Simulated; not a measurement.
Species: Ag IV. Configuration: [Kr] 4d7 5p1 (not the ground configuration). All-electron calculation, Dirac Kohn-Sham, AM05, spin-unpolarised, spherical densities, finite nucleus; open shells fill j = l - 1/2 first; Fermi nuclear charge, rms radius 4.5454 fm. Program: a radial shooting solver on a logarithmic mesh with Libxc functionals.

Spin-orbit splittings of the eigenvalues, e(l+1/2) - e(l-1/2), with zeta = 2 splitting/(2l+1) and mean radii in bohr:

shell	occ.	splitting (eV)	zeta (eV)	<r> j=l-1/2	<r> j=l+1/2
2p	6	175.0	116.7	0.1142	0.1192
3p	6	30.92	20.61	0.3602	0.3712
3d	10	6.236	2.494	0.3437	0.3472
4p	6	5.349	3.566	0.9592	0.9876
4d	7	0.7152	0.2861	1.205	1.218
4f	0	0.003830	0.001094	3.726	3.729
5p	1	0.7156	0.4771	2.584	2.648
5d	0	0.08459	0.03384	3.626	3.647

Time and hardware: the run behind this needed 0.11 s (wall time) on one thread (processor not recorded).
